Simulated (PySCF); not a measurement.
Computed data sheet: `[GeH3][Se][GeH3]`

Ge₂H₆Se.
Cartesian coordinates in Å at the PBE0-D3(BJ)/def2-SVP level; atoms count from 1:
```
atom  x, y, z in Å
Ge1    1.740    0.068    0.251
Se2    0.153    0.966   -1.242
Ge3   -1.727   -0.026   -0.228
H4     1.842   -1.458    0.072
H5     3.079    0.737   -0.092
H6     1.331    0.390    1.700
H7    -1.660   -1.559   -0.354
H8    -2.939    0.528   -0.992
H9    -1.792    0.365    1.260
```

PBE0-D3(BJ)/def2-SVP geometry optimisation, gas phase (PySCF):

- Rotational constants A, B, C: 3.518, 1.033, 0.815 GHz

wB97X-D/def2-SVPD ground state, ΔSCF and vertical TDDFT (core frozen in the response) (PySCF):

* Dipole moment: 1.27 D
* HOMO energy: -8.62 eV
* LUMO energy: 1.03 eV
* HOMO–LUMO gap: 9.65 eV
* Lowest singlet excitation: 5.12 eV (242 nm, f = 0.000)
* Strongest line among the 10 lowest singlet transitions: S6 at 7.01 eV (177 nm, f = 0.143)
* Lowest triplet excitation (Tamm–Dancoff): 4.77 eV
* Static isotropic polarisability: 94.2 au
* Vertical ionisation energy: 8.81 eV
* Electronic spatial extent ⟨r²⟩ about the centre of nuclear charge: 1182 bohr²

**B97-2/pcSseg-2 ground state and GIAO shieldings, non-relativistic (PySCF)**

- 1H chemical shifts (computed TMS as zero) by class: 4.68 (H4/H5/H6/H7/H8/H9) ppm
- Isotropic shieldings of nuclei other than C and H, by class: 1491 (Ge1/Ge3), 2338 (Se2) ppm

Monoisotopic mass from the formula: 233.8058 u.

The ΔSCF ionisation energy exceeds −ε(HOMO) by 0.19 eV with wB97X-D. The dipole equals about 4.2 × 10⁻³⁰ C·m (1 D = 3.33564 × 10⁻³⁰ C·m). With B = h/(8π²I), that is 505.379 GHz u Å² over I, the principal moments of inertia are 143.7, 489.2 and 620.1 u Å² (most abundant isotopes). The polarisability is 13.97 Å³ as a volume (1 au = 0.148185 Å³), or 0.91 au for each of the 104 electrons. The largest Löwdin shares of the HOMO are 0.75 on Se2, 0.09 on Ge3 and 0.09 on Ge1.

 Relativistic effects, spin–orbit coupling among them, are left out although an element past zinc is present. Atoms bound to Ge lack the heavy atom's spin–orbit term in their shielding, so their NMR values are less reliable.

Wall times with 9 atoms in the input: B97-2/pcSseg-2 NMR shielding, 60 s; TDDFT wB97X-D/def2-SVPD, 63 s; PBE0-D3(BJ)/def2-SVP geometry optimisation, 4.8 min. They ran on one thread (processor not recorded). The times give a sense of scale, and aren't a controlled comparison.
